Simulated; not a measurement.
An input meant for the cluster W₂C₂ (charge 0, singlet).

```yaml
crystal:
  periodic: [true, true, true]
  atoms:
    - {symbol: W, position_ang: [0.128468, -1.279896, -0.099201]}
    - {symbol: W, position_ang: [-0.192326, 1.272016, -0.097344]}
    - {symbol: C, position_ang: [1.278096, 0.160898, -0.312901]}
    - {symbol: C, position_ang: [-1.214237, -0.153009, 0.509446]}
basis:
  gaussian: {orbitals: def2-SVPD}
hamiltonian: {xc: {name: BHLYP}, dispersion: d3bjatm}
scf: {omitted_lower_state_checks: [starts]}
```

```sh
$ dft run in.yaml --threads 4 --pin off --events-out ev --progress --plain --max-ram 3916MiB
```

Output, abridged:

```
Error: YAML parse error: error: line 2 column 3: crystal: missing field `lattice` (a structure is typed as `lattice` and `atoms`, a molecule's as `atoms` in Å alone, or read from a run's directory, `checkpoint`)
 --> <input>:2:3
1 | crystal:
2 |   periodic: [true, true, true]
3 |   atoms:
4 |     - {symbol: W, position_ang: [0.128468, -1.279896, -0.099201]}
```

In this input the species is marked periodic without a cell. The input was rejected before any iteration.

Run time: the calculation behind this (4 atoms in its input) lasted 0.05 s of wall time on 4 threads of Arm Neoverse V1. The host was shared, so the time is rough. The program was a development build.
